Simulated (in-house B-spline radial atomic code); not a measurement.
A radial electron density 4πr²n(r) was computed for an atom or ion in its tabulated ground configuration with a B-spline radial code for spherical atoms; method: Dirac-Kohn-Sham B3LYP, spherical fractional occupations. Columns: r (bohr), 4πr²n(r) (electrons per bohr), bar.

```
0.000189    6.242 #
0.000234    8.495 ##
0.000291    11.48 ##
0.000361    15.29 ###
0.000448    20.17 ####
0.000555     26.3 #####
0.000689    34.06 #######
0.000855    43.66 #########
 0.00106    55.32 ###########
 0.00132    69.54 ##############
 0.00163    85.44 ##################
 0.00203      104 #####################
 0.00252    123.6 ##########################
 0.00312      143 ##############################
 0.00388      161 #################################
 0.00481    174.5 ####################################
 0.00597    181.5 #####################################
 0.00741    180.7 #####################################
 0.00919    172.7 ####################################
  0.0114    161.8 #################################
  0.0142      155 ################################
  0.0176    159.9 #################################
  0.0218    177.8 #####################################
  0.0271      201 ##########################################
  0.0336    212.3 ############################################
  0.0417    201.6 ##########################################
  0.0517    180.3 #####################################
  0.0642    176.3 ####################################
  0.0797    198.6 #########################################
  0.0989    213.1 ############################################
   0.123    185.9 ######################################
   0.152    148.6 ###############################
   0.189    149.5 ###############################
   0.234    163.4 ##################################
   0.291    133.2 ############################
   0.361    82.16 #################
   0.448    62.47 #############
   0.556    62.71 #############
    0.69    53.04 ###########
   0.856    36.76 ########
    1.06    23.55 #####
    1.32    13.15 ###
    1.64    5.635 #
    2.03    1.665 
    2.52   0.2951 
    3.13  0.02776 
    3.88 0.001171 
    4.82 1.832e-05
```

Which atom or ion is it?
A. Sg6+
B. Sg7+
C. Bh6+
D. Mt7+

A. The area under the curve, ∫4πr²n dr = ∫r·4πr²n d(ln r) on this logarithmic grid, is 100 electrons, which only this option has. The configuration is [Rn] 5f14.

Timing: the calculation behind this needed 3.1 s of wall time on one thread (processor not recorded).
